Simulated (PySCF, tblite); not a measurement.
Isomers of C4H8F2Si. Computed with GFN2-xTB (tblite): harmonic, unscaled wavenumbers at the GFN2-xTB geometry, gas phase. Errors from tens to a few hundred cm⁻¹ against measured bands are possible. Modes of hydrogen on silicon can be 10 to 20 % off. One conformer each.

Electronic energies: PBE0/pcSseg-1 single points on the GFN2-xTB geometries (PySCF, gas phase).

| SMILES | electronic energy, lowest = 0 (kJ/mol) |
| --- | --- |
| F[C@@H]1CC[SiH2][C@H]1F | 3.3 |
| FC(F)C[C@H]1C[SiH2]1 | 84.9 |
| C[C@@]1(C(F)F)C[SiH2]1 | 76.3 |
| FC(F)[C@@H]1CC[SiH2]1 | 31.7 |
| F[C@@H]1CC[SiH2][C@@H]1F | 10.0 |
| F[C@@H]1C[SiH2][C@@H](F)C1 | 0.0 |

Problem. How do GFN2-xTB zero-point energies change the relative energies?

Solution. 
```
                    SMILES  ZPE (kJ/mol)  of it from modes above 1550 cm⁻¹  electronic (kJ/mol)  with ZPE, lowest = 0 (kJ/mol)  lowest mode (cm⁻¹)  rings
F[C@@H]1C[SiH2][C@@H](F)C1         289.7                             134.4                  0.0                            0.0                  85      1
   F[C@@H]1CC[SiH2][C@H]1F         289.8                             134.4                  3.3                            3.5                  62      1
  F[C@@H]1CC[SiH2][C@@H]1F         289.7                             134.2                 10.0                           10.0                  70      1
     FC(F)[C@@H]1CC[SiH2]1         287.6                             134.5                 31.7                           29.7                  39      1
    C[C@@]1(C(F)F)C[SiH2]1         284.7                             136.6                 76.3                           71.4                  56      1
      FC(F)C[C@H]1C[SiH2]1         285.7                             136.0                 84.9                           80.9                  50      1
```

The zero-point energies span 5.1 kJ/mol, from `C[C@@]1(C(F)F)C[SiH2]1` to `F[C@@H]1CC[SiH2][C@H]1F`. The order is unchanged.

Problem. And how do the electronic energies of GFN2-xTB itself compare?

Solution. `F[C@@H]1C[SiH2][C@@H](F)C1` 0.0; `F[C@@H]1CC[SiH2][C@H]1F` 3.1; `F[C@@H]1CC[SiH2][C@@H]1F` 15.9; `FC(F)[C@@H]1CC[SiH2]1` 48.7; `C[C@@]1(C(F)F)C[SiH2]1` 114.0; `FC(F)C[C@H]1C[SiH2]1` 126.0 kJ/mol, lowest = 0. Against the energies above, taken from the same isomer `F[C@@H]1C[SiH2][C@@H](F)C1`, the largest difference is 41.1 kJ/mol.

Problem. What do entropy and thermal enthalpy add at 298.15 K and 1 bar (rigid rotor, harmonic oscillator, one conformer each)?

Solution. 
```json
{"SMILES": "F[C@@H]1C[SiH2][C@@H](F)C1", "point group": "C1", "symmetry number": "1", "S (J/(mol K))": "358.4", "H − H(0) (kJ/mol)": "22.53", "ZPE + H − H(0) − TS (kJ/mol)": "205.4"}
{"SMILES": "F[C@@H]1CC[SiH2][C@H]1F", "point group": "C1", "symmetry number": "1", "S (J/(mol K))": "359.6", "H − H(0) (kJ/mol)": "22.64", "ZPE + H − H(0) − TS (kJ/mol)": "205.3"}
{"SMILES": "F[C@@H]1CC[SiH2][C@@H]1F", "point group": "C1", "symmetry number": "1", "S (J/(mol K))": "359.0", "H − H(0) (kJ/mol)": "22.68", "ZPE + H − H(0) − TS (kJ/mol)": "205.3"}
{"SMILES": "FC(F)[C@@H]1CC[SiH2]1", "point group": "C1", "symmetry number": "1", "S (J/(mol K))": "377.7", "H − H(0) (kJ/mol)": "23.84", "ZPE + H − H(0) − TS (kJ/mol)": "198.8"}
{"SMILES": "C[C@@]1(C(F)F)C[SiH2]1", "point group": "C1", "symmetry number": "1", "S (J/(mol K))": "375.5", "H − H(0) (kJ/mol)": "25.04", "ZPE + H − H(0) − TS (kJ/mol)": "197.8"}
{"SMILES": "FC(F)C[C@H]1C[SiH2]1", "point group": "C1", "symmetry number": "1", "S (J/(mol K))": "377.8", "H − H(0) (kJ/mol)": "24.35", "ZPE + H − H(0) − TS (kJ/mol)": "197.4"}
```

Wall-clock times with 15 atoms in the input: PBE0/pcSseg-1 NMR shielding in PySCF (6 runs), 21 to 48 s each. They ran on one thread of Arm Neoverse N1 or Arm Neoverse V1. Each time covers all that its run computed. The hosts were shared with other jobs, which can slow a run.
